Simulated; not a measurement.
Results of a calculation; reference values are marked as such.
Fractional charge and spin in the 7s shell of fermium: the spin-up occupation runs from 0 to 1 and the spin-down occupation from 0 to 1; the fullest corner is Fm, [Rn] 5f(up 6, down 6) 7s(up 1, down 1). Level of theory: scalar-relativistic Kohn-Sham, PBEsol, spin-polarised, spherical densities, point nucleus (a radial shooting solver on a logarithmic mesh with Libxc functionals). Energy (eV) above the fullest corner. The planes named below are the two flat planes that join the four corners, with an edge along up + down = one added electron.

| down \ up | 0 | 0.25 | 0.5 | 0.75 | 1 |
|---|---|---|---|---|---|
| 0 | 19.293 | 15.567 | 12.202 | 9.190 | 6.530 |
| 0.25 | 15.567 | 12.265 | 9.310 | 6.698 | 4.428 |
| 0.5 | 12.202 | 9.310 | 6.755 | 4.534 | 2.643 |
| 0.75 | 9.190 | 6.698 | 4.534 | 2.692 | 1.169 |
| 1 | 6.530 | 4.428 | 2.643 | 1.169 | 0.000 |

Corners above the fullest one (they belong to Fm+ and the next ion): (up 1, down 0) 6.530 eV, (up 0, down 1) 6.530 eV, (up 0, down 0) 19.293 eV. With half an added electron in each spin the energy lies 0.225 eV from the planes, and with half an added electron in spin up alone -0.710 eV. The planes are only a guide here: the flat-plane condition holds for ground states with one frontier orbital, while other shells are open and held unpolarised.

Time and hardware: 15 timed runs behind this took 0.53 to 0.58 s of wall time each (median 0.54 s), on one thread (processor not recorded).
